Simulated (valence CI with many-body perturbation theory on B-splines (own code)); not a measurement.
Questions on Rf⁷¹⁺

Calculated by relativistic CI+MBPT: five valence electrons over a frozen Dirac-Fock core [Ar] 3d10, a basis of 9 s, 9 p, 8 d, 6 f, 3 g, 1 h functions for each j, with the one-electron correlation potential Σ1, the two-electron term Σ2, the three-electron term Σ3, Breit, model QED; selected CI, second order for the rest (own B-spline code, finite nucleus).

No measured spectrum was set against this ion. As an estimate, large intervals hold to a few tenths of a per cent, small ones and those within an open d or f shell to about a per cent. Among the levels kept, up to 550 cm⁻¹ of a level comes from second order outside the variational space, and about a tenth of that is noise between levels of different J, which matters for small intervals.

Levels are named by their leading jj configuration (3d3/2^4 stands for four electrons in 3d with j = 3/2), which in mixed levels can hold well under half, so a name can repeat and another be missing.

Rates and lifetimes use the calculated energies. Strong lines usually hold to 10 to 20 %, long lifetimes can be off by a factor of two.

(1) What is the ground level?

(2) Where does the other parity begin?

(3) What are the static dipole polarisabilities of the lowest levels?

(4) What is the ionisation energy?

(5) How well does LS coupling describe the low levels?

(6) Among levels below 10586 × 10³ cm⁻¹, which E1 lines absorb most strongly from the ground level?

(7) Name the longest-lived excited levels whose lifetime is computed, and their main decay.

## Answers

(1) (4s^2 4p1/2^2 4p3/2) J=3/2, composition 49 % 4s2.4p3 2P° + 28 % 4s2.4p3 2D° + 23 % 4s2.4p3 4S°, g = 1.329.

(2) At (4s^2 4p1/2^2 4d3/2) J=3/2, 2150.1 × 10³ cm⁻¹.

(3) (4s^2 4p1/2^2 4p3/2) J=3/2 0.00483 (tensor 0.00019) bohr³, of which the core gives 0.000385.

(4) 5393.2 eV; NIST lists 5390 ± 60 eV (theoretical).

(5) Among the lowest 20 levels the leading LS term, summed over configurations, holds 55 % on average. For single configurations the figures are 54 % in LS and 98 % in jj coupling. Terms mix most in the J = 5/2 level at 3200.2 × 10³ cm⁻¹, where the leading one holds 36 %.

(6) to (4s^2 4p1/2 4p3/2 4d3/2) J=5/2 at 1.375 nm, f = 0.894; to (4s^2 4p1/2 4p3/2 4d3/2) J=3/2 at 1.369 nm, f = 0.872; to (4s 4p1/2^2 4p3/2^2) J=3/2 at 1.514 nm, f = 0.365.

(7) (4s^2 4p1/2 4p3/2 4d5/2) J=9/2 at 8029.8 × 10³ cm⁻¹ lives 2.43 ns, mostly by E2 to (4s^2 4p1/2^2 4d5/2) J=5/2; (4s^2 4p1/2 4p3/2^2) J=5/2 at 4936.4 × 10³ cm⁻¹ lives 851 ps, mostly by E1 to (4s^2 4p1/2^2 4d3/2) J=3/2; (4s^2 4p1/2 4p3/2^2) J=1/2 at 5029.6 × 10³ cm⁻¹ lives 768 ps, mostly by M1 to (4s^2 4p1/2^2 4p3/2) J=3/2.

Timing: the calculation behind this needed 4.1 min of wall time on one thread of Arm Neoverse V1. The host was shared with other jobs.
